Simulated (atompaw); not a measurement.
neptunium (Np): PAW (atompaw) pseudisation with LDA (PW92), scalar-relativistic reference atom.

Input for atompaw 4.2.0.5:

```
Np 93
LDA-PW scalarrelativistic loggrid 2001 logderivrange -7 5 301
7 7 6 5 0 0
7 0 0
7 1 0
6 2 0
5 3 4
0 0 0
c
c
c
c
c
v
v
c
c
c
c
v
v
c
c
c
v
c
v
3
2.75 2.20 2.15 2.20
n
n
y
-0.85
n
y
-1.45
n
custom rrkj gramschmidtortho sinc
4 0 ultrasoft
2.35
2.75
2.20
2.55
2.75
2.75
2.75
2.75
PWSCFOUT
UPFDX 0.0125d0 UPFXMIN -7.d0 UPFZMESH 93.d0
END
```

Command:

```bash
atompaw < Np.input > Np.log
```

Output (summary file):

```
[... start of the log left out ...]
         rc =    2.7592289139914321
        irc =         1516
   rc_shape =    2.2095496236128542
    rc_vloc =    2.1640054614303073
    rc_core =    2.2095496236128542
   Vloc: Non norm-conserving form with l= 4;e=   0.0000E+00
   Projector type: RRKJ pseudization + Gram-Schmidt ortho.
   Sinc^2 compensation charge shape zeroed at   2.2095E+00

 Number of basis functions     8
 No.   n  nodes  l      Energy         Cp coeff         Occ
  1    6    5    0   -0.5386749E+01  0.1000000E+01  0.2000000E+01
  2    7    6    0   -0.1641368E+01  0.1073391E+01  0.0000000E+00
  3    6    4    1   -0.3446560E+01  0.1000000E+01  0.6000000E+01
  4    7    5    1   -0.1177214E+01 -0.4842160E-01  0.0000000E+00
  5    6    3    2   -0.1671209E+01  0.1000000E+01  0.0000000E+00
  6  999    4    2   -0.8500000E+00  0.1199211E-01  0.0000000E+00
  7    5    1    3   -0.2007637E+01  0.1000000E+01  0.4000000E+01
  8  999    2    3   -0.1450000E+01  0.8296255E+00  0.0000000E+00

 Eigenvalues of overlap operator (in the basis of projectors):
    1       -2.10500744E-03
    2        1.46579407E-02
    3        2.36214701E-01
    4        2.48924795E-01
    5        5.99844670E-01
    6        3.79483808E+00
    7        2.70611150E+01
    8        5.51852768E+01

The overlap operator has at least one negative eigenvalue!
It might be not positive definite...
Program is stopping.
This probably means that your projectors are too similar
or that your PAW basis is incomplete.
Advice: try to change your input parameters (f.i. : reference energies).
```

The run stopped because the overlap operator built from these waves and projectors is not positive definite.

The run took about 19 s on one core of a shared server CPU.
